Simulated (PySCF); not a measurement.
**Excitation energy of At by level of theory**

At [Xe] 4f14 5d10 6s2 6p5 (2P) → At [Xe] 4f14 5d10 6s1 6p5 6d1 (high-spin determinant), as a difference of total energies. Calculation: PySCF 2.14, in aug-cc-pVTZ-PP with one added diffuse shell each of d, f type with ECP60MDF (6s5p5d3f, 67 functions); a scalar-relativistic core potential. Correlated levels: valence: 5s2 5p6 5d10 frozen. The calculations carry no spin-orbit coupling.

```csv
method,excitation energy (eV)
UHF,21.387
LDA,21.199
PBE,20.785
PBE0,21.173
r2SCAN,21.149
r2SCAN0,21.425
BHandHLYP,21.546
M06-2X,21.360
TPSSh,21.056
MP2 (valence),20.805
SCS-MP2 (valence),20.717
```

Question: How much does correlation contribute at MP2 (valence)?

Answer: 20.805 − (21.387) = -0.582 eV, measured against UHF.

The upper state lies above the first ionisation limit, where it may autoionise and the basis confines it.

The promoted electron is Rydberg-like, and one or two diffuse shells describe it only roughly, which tends to raise the upper state.

One determinant can mix LS terms or lose the atom's symmetry, so its energy needn't be that of a pure term.
